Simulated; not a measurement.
**Molecular dynamics of SiC$_{18}$Cl$_{4}$**

Input:

```yaml
crystal:
  lattice:
    - [7.398, 0.0, 0.0]
    - [-3.699, 6.406856, 0.0]
    - [0.0, 0.0, 14.0]
  atoms:
    - { symbol: C, position: [-0.00092955, 0.00019854, 0.04686306] }
    - { symbol: C, position: [0.22143365, 0.1113884, 0.04676644] }
    - { symbol: C, position: [-0.00188137, 0.33479648, 0.04674096] }
    - { symbol: C, position: [0.22244095, 0.44698622, 0.0468173] }
    - { symbol: C, position: [0.00039395, 0.66915716, 0.04660413] }
    - { symbol: C, position: [0.22018655, 0.77905808, 0.04674753] }
    - { symbol: C, position: [0.33136539, 0.00142753, 0.04668095] }
    - { symbol: C, position: [0.5557677, 0.11365974, 0.04650949] }
    - { symbol: C, position: [0.33367405, 0.33577378, 0.04666733] }
    - { symbol: C, position: [0.55350894, 0.44576123, 0.04645559] }
    - { symbol: C, position: [0.33240013, 0.66684092, 0.04681582] }
    - { symbol: C, position: [0.55485461, 0.7780953, 0.04672827] }
    - { symbol: C, position: [0.66703847, 0.0024144, 0.04667534] }
    - { symbol: C, position: [0.88687878, 0.11237101, 0.0468112] }
    - { symbol: C, position: [0.66572574, 0.33351369, 0.04635946] }
    - { symbol: C, position: [0.88818122, 0.44477825, 0.04648945] }
    - { symbol: C, position: [0.66477304, 0.66817891, 0.04660423] }
    - { symbol: C, position: [0.88914917, 0.78040171, 0.04669373] }
    - { symbol: Si, position: [0.6754917, 0.3207487, 0.38714603] }
    - { symbol: Cl, position: [0.96043222, 0.54490527, 0.33884391] }
    - { symbol: Cl, position: [0.45179541, 0.38139531, 0.33805766] }
    - { symbol: Cl, position: [0.61530915, 0.03621463, 0.33852892] }
    - { symbol: Cl, position: [0.67454419, 0.32054683, 0.532538] }
basis:
  ecutwfc: 420.0
kpoints:
  mp_grid: { grid: [2, 2, 1] }
hamiltonian:
  xc: pbe
  pseudopotentials: { kind: paw, paw: { folder: soft_1 } }
scf:
  occupations: { method: fermi_dirac, width: 0.02 }
  lower_state_search: "off"
md:
  timestep: 1.5
  n_steps: 60
  ensemble: nvt_langevin
  temperature: 300.0
  initial_velocities: maxwell_boltzmann
  seed: 606662
  friction: 0.01
```

Launched with:

```bash
$ dft run input.yaml --threads 1 --pin off --max-ram 3072MiB --backend cpu --events-out ev --progress --plain --runs-dir out
```

It starts from a relaxed structure.

Output, in part (one step line in 3):

```
md step     0: t =     0.00 fs  T =   287.0 K  F+E_penalty+E_count = -9476.58625100 eV  E_kin = 0.853116 eV  (10 SCF iters)
md step     3: t =     4.50 fs  T =   178.6 K  F+E_penalty+E_count = -9476.24951302 eV  E_kin = 0.530952 eV  (11 SCF iters)
md step     6: t =     9.00 fs  T =   164.1 K  F+E_penalty+E_count = -9476.18813619 eV  E_kin = 0.487948 eV  (6 SCF iters)
md step     9: t =    13.50 fs  T =   163.4 K  F+E_penalty+E_count = -9476.21872603 eV  E_kin = 0.485681 eV  (7 SCF iters)
md step    12: t =    18.00 fs  T =   100.1 K  F+E_penalty+E_count = -9476.05166428 eV  E_kin = 0.297667 eV  (7 SCF iters)
md step    15: t =    22.50 fs  T =   189.0 K  F+E_penalty+E_count = -9476.26458703 eV  E_kin = 0.561990 eV  (6 SCF iters)
md step    18: t =    27.00 fs  T =   206.5 K  F+E_penalty+E_count = -9476.15606919 eV  E_kin = 0.613999 eV  (6 SCF iters)
md step    21: t =    31.50 fs  T =   200.3 K  F+E_penalty+E_count = -9476.04069122 eV  E_kin = 0.595429 eV  (6 SCF iters)
md step    24: t =    36.00 fs  T =   234.9 K  F+E_penalty+E_count = -9476.12137227 eV  E_kin = 0.698212 eV  (6 SCF iters)
md step    27: t =    40.50 fs  T =   154.3 K  F+E_penalty+E_count = -9475.95424959 eV  E_kin = 0.458702 eV  (6 SCF iters)
md step    30: t =    45.00 fs  T =   205.0 K  F+E_penalty+E_count = -9476.09535732 eV  E_kin = 0.609488 eV  (8 SCF iters)
md step    33: t =    49.50 fs  T =   243.1 K  F+E_penalty+E_count = -9476.15705667 eV  E_kin = 0.722647 eV  (7 SCF iters)
md step    36: t =    54.00 fs  T =   246.7 K  F+E_penalty+E_count = -9476.13429986 eV  E_kin = 0.733308 eV  (6 SCF iters)
md step    39: t =    58.50 fs  T =   231.1 K  F+E_penalty+E_count = -9476.22348489 eV  E_kin = 0.687144 eV  (6 SCF iters)
md step    42: t =    63.00 fs  T =   183.6 K  F+E_penalty+E_count = -9476.06889861 eV  E_kin = 0.545914 eV  (6 SCF iters)
md step    45: t =    67.50 fs  T =   221.3 K  F+E_penalty+E_count = -9476.06101337 eV  E_kin = 0.657797 eV  (6 SCF iters)
md step    48: t =    72.00 fs  T =   214.8 K  F+E_penalty+E_count = -9476.02040480 eV  E_kin = 0.638660 eV  (6 SCF iters)
md step    51: t =    76.50 fs  T =   162.1 K  F+E_penalty+E_count = -9475.79082655 eV  E_kin = 0.482016 eV  (6 SCF iters)
md step    54: t =    81.00 fs  T =   216.3 K  F+E_penalty+E_count = -9475.90524132 eV  E_kin = 0.643170 eV  (6 SCF iters)
md step    57: t =    85.50 fs  T =   213.2 K  F+E_penalty+E_count = -9475.86563414 eV  E_kin = 0.633713 eV  (8 SCF iters)
md step    60: t =    90.00 fs  T =   291.1 K  F+E_penalty+E_count = -9475.97086659 eV  E_kin = 0.865539 eV  (8 SCF iters)
```

All steps were run. The mean temperature of the second half is 27 % below the set value. A run of 0.09 ps of so small a system gives no equilibrium averages. Limits of this set-up: slab without dipole correction, no dispersion correction for a molecule that may bind weakly, a typed lattice constant that wasn't relaxed here.

Mean squared displacements from the first frame to the last, about the centre of mass: C 0.01 Å², Si 0.01 Å², Cl 0.06 Å².

Last frame:

```xyz
23
Lattice="7.3980 0.0000 0.0000 -3.6990 6.4069 0.0000 0.0000 0.0000 14.0000" Properties=species:S:1:pos:R:3
C 0.053 -0.054 0.723
C 1.287 0.691 0.719
C -1.231 2.081 0.604
C 0.005 2.810 0.561
C -2.415 4.239 0.701
C -1.232 4.990 0.738
C 2.484 -0.003 0.774
C 3.704 0.692 0.640
C 1.274 2.134 0.615
C 2.489 2.852 0.569
C 0.018 4.233 0.565
C 1.245 4.962 0.548
C 4.946 -0.011 0.571
C 6.202 0.673 0.611
C 3.734 2.116 0.584
C 4.925 2.820 0.616
C 2.447 4.269 0.563
C 3.758 4.985 0.713
Si 3.773 2.148 5.339
Cl 5.001 3.727 4.700
Cl 1.914 2.607 4.620
Cl 4.485 0.418 4.523
Cl 3.538 1.870 7.393
```

Run time: 17 min on 1 thread of Arm Neoverse N1, on a shared host, peak memory 0.88 GiB.
